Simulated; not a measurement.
Computed with an electronic-structure code.

Basis-set series for C3H10FNO3W, SMILES `C[N]=[W]([OH])([F])([O]C)[O]C`. Total charge 0; spin multiplicity 1. W takes the def2 core potential. The geometry is a stationary point of PBE0-D4/def2-TZVP. It is one conformer, not always the lowest.

```csv
functional,basis,functions,energy (Eh),HOMO (eV),LUMO (eV)
PBE0-D4,def2-TZVPP,444,-567.55860,-7.58,-1.71
PBE0-D4,def2-QZVPP,837,-567.58701,-7.61,-1.74
ωB97M-V,def2-TZVPP,444,-567.82633,-9.86,0.44
ωB97M-V,def2-QZVPP,837,-567.85359,-9.89,0.39
```

Q: Give the rows for def2-SVP. (Estimate.)

A: The calculation gave: 
```csv
functional,basis,functions,energy (Eh),HOMO (eV),LUMO (eV)
PBE0-D4,def2-SVP,194,-566.94297,-7.51,-1.72
ωB97M-V,def2-SVP,194,-567.19044,-9.78,0.43
```

Positive LUMOs are unbound and depend on the basis.

Wall time of a run on this molecule: PBE0-D4/def2-TZVP relaxation, 83 s. It ran on one NVIDIA H100 GPU, with 4 threads of AMD EPYC 7R13. Shared host and GPU; development build.
